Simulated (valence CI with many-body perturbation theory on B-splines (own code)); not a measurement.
The numbers below are computed, except where a source is named.
# Hyperfine factors and g values of Rn¹⁵⁺

Level of theory: valence CI with perturbative core correlation (CI+MBPT): three valence electrons over a frozen Dirac-Fock core [Xe] 4f14, radial functions for each j: 9 s, 9 p, 10 d, 8 f, 5 g, 3 h, 1 i, with the one-electron correlation potential Σ1 (screened to all orders), the two-electron term Σ2, the three-electron term Σ3, Breit, model QED; selected single and double excitations, second order for the rest (own B-spline code, finite nucleus).

No measured levels were compared; by estimate terms of the open shell hold to 2 to 4 % of their energy, and close levels can change places. The list stops below the first excitations out of the core. Only levels of the ground parity were solved; by the run's estimate the other parity begins above the list, which can be wrong where configurations are misplaced.

A/g_I is the dipole constant over the nuclear g factor μ/I (μ in nuclear magnetons, uniformly magnetised nucleus), B/Q the quadrupole constant per barn. Both hold the static response of the core; the bare values leave it out. Large factors of s and p1/2 electrons are usually good to 5 to 10 %; those of open d and f shells near neutrality can be off by tens of per cent, and small factors of p3/2, d and f electrons come from cancelling terms and can be off by a factor of two or in sign, in half-filled shells by more. B is blank for J = 1/2, where it vanishes, and for nearly pure S terms. Energies count from the lowest level.

Levels are named by their leading jj configuration (3d3/2^4 stands for four electrons in 3d with j = 3/2), which in mixed levels can hold well under half, so a name can repeat and another be missing. Letters in brackets count levels of one name in rising energy.

```csv
Level,E (eV),g,A/g_I (MHz),A/g_I bare,B/Q (MHz/b),B/Q bare
(5d3/2^3) J=3/2,0.000,0.639,8520,7380,-4690,-4230
(5d3/2^2 5d5/2) J=5/2 [a],4.471,1.049,3880,4140,-2680,-2460
(5d3/2^2 5d5/2) J=3/2,5.713,1.250,2200,3270,-1530,-1380
(5d3/2^2 5d5/2) J=7/2,6.134,1.085,3870,4330,921,718
(5d3/2^2 5d5/2) J=9/2,6.447,1.073,4160,4600,4940,4260
(5d3/2^2 5d5/2) J=1/2,6.550,1.917,-6650,-3570,,
(5d3/2^2 5d5/2) J=5/2 [b],9.821,1.396,528,2090,6770,5950
(5d3/2 5d5/2^2) J=7/2 [a],10.758,1.073,3310,3580,267,242
(5d3/2 5d5/2^2) J=9/2,11.399,1.140,2940,3510,1790,1510
(5d3/2 5d5/2^2) J=3/2 [a],12.262,1.150,3180,3870,-5190,-4620
(5d3/2 5d5/2^2) J=1/2,12.713,1.417,-2440,-1340,,
(5d3/2 5d5/2^2) J=11/2,13.177,1.090,3560,3980,11100,9890
(5d3/2 5d5/2^2) J=5/2 [a],13.450,1.172,1330,1780,7690,6880
(5d3/2 5d5/2^2) J=5/2 [b],14.312,1.105,3650,4160,-2380,-2140
(5d3/2 5d5/2^2) J=7/2 [b],14.763,1.109,3530,4060,2470,2260
(5d3/2 5d5/2^2) J=3/2 [b],17.362,1.061,4770,5260,4430,3960
(5d5/2^3) J=9/2,17.511,1.137,2450,2920,1520,1390
(5d5/2^3) J=3/2,20.392,0.961,4500,4380,3050,2750
(5d5/2^3) J=5/2,21.983,1.160,2340,2920,1560,1430
```

The calculation behind this took 1.7 min (wall time) on one thread of Arm Neoverse V1. The host was shared with other jobs.
